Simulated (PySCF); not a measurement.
C7H8O.
Geometry (GFN2-xTB, Å), atoms numbered from 1 in this order:
```xyz
16
C7H8O angstrom
O      4.2654   -0.2485    0.1635
C      3.5210   -0.5319   -0.7391
C      2.1027   -0.4132   -0.7139
C      0.9002   -0.3111   -0.6946
C     -0.5264   -0.1737   -0.6277
C     -1.0476    1.2059   -0.1574
C     -1.9402    0.5056    0.8765
C     -1.2060   -0.8148    0.6062
H      3.8995   -0.9252   -1.7058
H     -0.9793   -0.4939   -1.5688
H     -1.5571    1.7922   -0.9186
H     -0.2634    1.8102    0.2934
H     -1.8706    0.8838    1.8935
H     -2.9873    0.4761    0.5823
H     -0.4890   -1.0723    1.3827
H     -1.8294   -1.6802    0.3938
```

NICS is the negative of the GIAO shielding at a point without a nucleus: at the ring centre (0) and 1 Å above and below it (1); zz is the component along the ring normal. Level: GIAO PBE0/pcSseg-1 (PySCF, non-relativistic, gas phase) on the GFN2-xTB geometry, one conformer.

Ring bond lengths (Å), with Mayer bond orders in brackets: C5–C6 1.548 (0.98), C6–C7 1.535 (1.05), C7–C8 1.535 (1.05), C8–C5 1.548 (0.98).

Task: Give the NICS values of each ring in ppm.

Result: 
| ring | type | NICS(0) | NICS(1), two faces | NICS(1)zz, two faces | rms pucker (Å) | centre to ring atoms, mean (Å) |
| --- | --- | --- | --- | --- | --- | --- |
| C5–C6–C7–C8 | 4-membered carbocycle; formal bonds all single | 1.0 | -0.1 / 0.4 | 3.8 / 5.6 | 0.07 | 1.09 |

Task: What do they say, and how far can they be read as aromaticity?

Result: 
- C5–C6–C7–C8: mean NICS(1)zz 4.7 ppm, deshielded. C5, C6, C7, C8 have four or more neighbours; no verdict on aromaticity is drawn.

Task: Give the inner angles of the rings and the Hirshfeld charges of the ring atoms.

Result: 
- C5–C6–C7–C8: C5 88.8° (-0.010 e), C6 89.6° (-0.059 e), C7 89.8° (-0.067 e), C8 89.7° (-0.059 e); sum 357.9° against 360° for a flat convex ring.

Task: What are the shieldings of the ring atoms and their hydrogens in the same run (means over atoms taken as equivalent)?

Result: 
| atoms | environment | σ isotropic (ppm) |
| --- | --- | --- |
| C5 | propargylic carbon | 163.5 |
| C6 (×2) | four-membered-ring carbon | 158.1 |
| C7 | four-membered-ring carbon | 168.8 |
| H10 | methine hydrogen | 28.50 |
| H11 (×2) | methylene hydrogen | 29.31 |
| H12 (×2) | methylene hydrogen | 29.36 |
| H13 | methylene hydrogen | 29.66 |
| H14 | methylene hydrogen | 29.60 |

Timing: a run of the PBE0/pcSseg-1 NMR shielding calculation behind this (16 atoms in its input) needed 30 s (wall time) on one thread of Arm Neoverse V1, with a peak memory of 0.79 GiB. The host was shared with other jobs, which can slow a run.
